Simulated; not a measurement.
One change: `O[SiH2][SiH](Cl)Cl` becomes `CN[SiH](Cl)Cl`.

PBE0-D4/def2-TZVP geometries, multiplicity 1. Each molecule was computed in one conformer, which needn't be the lowest.

```json
{"property": "HOMO–LUMO gap (ωB97M-V/def2-TZVPP) / eV", "`O[SiH2][SiH](Cl)Cl`": "10.82"}
{"property": "size of the dipole moment (PBE/def2-TZVPP) / D", "`O[SiH2][SiH](Cl)Cl`": "0.76"}
{"property": "LUMO energy (PBE0/def2-TZVPP) / eV", "`O[SiH2][SiH](Cl)Cl`": "-0.99"}
{"property": "HOMO energy (PBE0/def2-TZVPP) / eV", "`O[SiH2][SiH](Cl)Cl`": "-7.99"}
{"property": "LUMO energy (PBE/def2-TZVPP) / eV", "`O[SiH2][SiH](Cl)Cl`": "-1.84"}
{"property": "HOMO energy (PBE/def2-TZVPP) / eV", "`O[SiH2][SiH](Cl)Cl`": "-6.75"}
```

What does the change do to each property? (Best estimate.)

The calculation gave: 
| property | `CN[SiH](Cl)Cl` | shift |
| --- | --- | --- |
| HOMO–LUMO gap (ωB97M-V/def2-TZVPP) / eV | 12.00 | 1.18 |
| size of the dipole moment (PBE/def2-TZVPP) / D | 2.42 | 1.66 |
| LUMO energy (PBE0/def2-TZVPP) / eV | 0.45 | 1.44 |
| HOMO energy (PBE0/def2-TZVPP) / eV | -7.51 | 0.48 |
| LUMO energy (PBE/def2-TZVPP) / eV | -0.46 | 1.38 |
| HOMO energy (PBE/def2-TZVPP) / eV | -6.11 | 0.64 |

With PBE0 the HOMO rises by 0.48 eV and the LUMO rises by 1.44 eV, so the gap widens by about 0.96 eV. PBE moves the HOMO by 0.64 eV and ωB97M-V by 0.19 eV. The zero-point energy changes by 61.0 kJ/mol with +3 modes. Dipoles are sizes alone; their direction can turn.

Positive LUMOs are unbound, so they and the gaps depend on the basis.

Wall times of runs on species here (9 to 10 atoms): PBE0-D4/def2-TZVPP single point (2 runs), 2.9 to 4.4 s each; B97M-V/def2-TZVPP single point (2 runs), 5.5 to 10 s each; wB97M-V/def2-TZVPP single point (2 runs), 9.5 to 15 s each; PBE0-D4/def2-TZVP relaxation (2 runs), 29 to 56 s each; PBE0-D4/def2-TZVP vibrational analysis (2 runs), 2.3 to 2.4 min each. They ran on 4 threads of Intel Xeon Platinum 8488C (where recorded). Some hosts were shared with other jobs. The program was a development build.
